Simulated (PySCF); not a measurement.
**Telling isomers of C6H4F3O2P apart by NMR**

- shielding tensors at PBE0/pcSseg-1 (GIAO)
- geometry from GFN2-xTB
- run in PySCF 2.14.0 with density-fitted response routines
- single conformer, non-relativistic Hamiltonian, no solvent model, one averaged value for each set of equivalent atoms

Shifts are taken against calculated references (same method and geometry level): $^{1}$H (31.72 ppm), $^{13}$C (186.93 ppm) against TMS. Splittings of carbon signals by F and P are missing where no couplings were computed. Where no couplings were computed, multiplicities follow the n + 1 count of equivalent neighbours, and m marks all less simple cases (inequivalent or close neighbours, rings, F or P nearby). Shifts are as computed. Against solution values, carbons near 30 ppm lie about +3 ppm off and those near 130 ppm about +5 ppm. Of 1211 compounds with measured shifts, 218 miss one by over three times the rms of a fit or turn the order of signals round; such compounds aren't used in these exercises.

(1) Tabulate the signals of `Cc1oc(C(F)(F)F)pc1C=O`, `O=[P@@H](C(F)=C(F)F)c1ccco1` and their relative energies.

(2) What is the quickest way to tell Cc1oc(C(F)(F)F)pc1C=O from O=[P@@H](C(F)=C(F)F)c1ccco1?

Answers

(1) 
```json
{"SMILES": "Cc1oc(C(F)(F)F)pc1C=O", "carbon types": "4×C 1×CH 1×CH3", "δC": "190.8, 188.3, 177.8, 144.0, 129.6, 21.3", "δH": "10.48 (m, 1H), 3.08 (s, 3H)", "E rel. (kcal/mol)": "0.0"}
{"SMILES": "O=[P@@H](C(F)=C(F)F)c1ccco1", "carbon types": "3×C 3×CH", "δC": "170.8, 154.1, 148.0, 138.9, 133.9, 118.5", "δH": "8.16 (m, 1H), 7.82 (m, 1H), 7.81 (m, 1H), 6.88 (m, 1H)", "E rel. (kcal/mol)": "38.3"}
```

Energies are electronic energies at PBE0/pcSseg-1 on these geometries, without zero-point or thermal terms, each for the one conformer computed, which needn't be the lowest.

(2) Both give the same number of carbon signals, but DEPT or the intensities differ. The first has a methyl carbon on an aromatic ring (CH3) at 21.3 ppm, the second an aromatic CH at 118.5 ppm. Their most deshielded carbons lie at 190.8 and 170.8 ppm. In the proton spectra the most deshielded non-exchanging signals are 10.48 (m, 1H) and 8.16 (m, 1H).

Run times: of two timed runs behind this (PBE0/pcSseg-1 NMR shielding; inputs of 16 atoms), the shorter needed 93 s of wall time and the longer 2.6 min, on one thread of Intel Xeon at 2.5 GHz (where recorded). Some hosts were shared with other jobs.
